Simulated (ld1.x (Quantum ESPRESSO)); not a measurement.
Plane-wave convergence, TM potential for Fr (Z = 87)

```
Element                 : francium
Generator               : ld1.x (Quantum ESPRESSO) 7.5
Type                    : norm-conserving Troullier–Martins (Kleinman–Bylander form)
Functional              : PBE
Relativity              : scalar-relativistic
Frozen core             : [Xe] 4f14 5d10 6s2
Valence charge          : 7
Reference configuration : 6p6 6d1 7s0 7p0
Partial waves           : 7s (bound, empty): rc 3.85 bohr; 6p (bound): rc 3.15 bohr; 6d (bound): rc 4.20 bohr
Local potential         : all-electron potential smoothed inside 2.40 bohr (lloc = -2)
Core correction         : a·sin(br)/r model core inside 1.55 bohr
```

The pseudo-atom Hamiltonian at the reference potential is diagonalised in spherical Bessel functions j_l(qr) that vanish at 20 bohr, with q² up to the cutoff. All-electron valence levels (Ry): 7s -0.1851, 6p -0.9417, 7p -0.0711, 6d -0.0448.

Problem. How do the lowest levels (Ry) of each channel move with the cutoff, and are there ghosts?

Solution.

```csv
cutoff (Ry),s #1,s #2,p #1,p #2,p #3,d #1,f #1,Σ f·Δε (mRy)
8,-1.3275,-0.1850,-0.9403,-0.0705,0.0382,-0.0440,0.0490,8.4
10,-1.3298,-0.1851,-0.9407,-0.0705,0.0382,-0.0440,0.0490,6.1
12,-1.3299,-0.1851,-0.9413,-0.0706,0.0382,-0.0440,0.0490,2.3
15,-1.3299,-0.1851,-0.9416,-0.0706,0.0382,-0.0440,0.0490,0.2
18,-1.3300,-0.1851,-0.9417,-0.0706,0.0382,-0.0440,0.0490,0.2
21,-1.3301,-0.1851,-0.9417,-0.0706,0.0382,-0.0440,0.0490,0.1
400,-1.3301,-0.1851,-0.9417,-0.0706,0.0382,-0.0440,0.0490,0.0
```

Result: ghost state, extra bound levels that the all-electron valence spectrum of the same l lacks: s at -18.1 eV (a true bound ghost makes a file unfit for plane-wave use); 10 mRy is reached at 8 Ry and 1 mRy at 15 Ry.

1 of 6 tests not solved or not reliable.

Timing: the calculation behind this needed 1.5 s of wall time on one thread (processor not recorded).
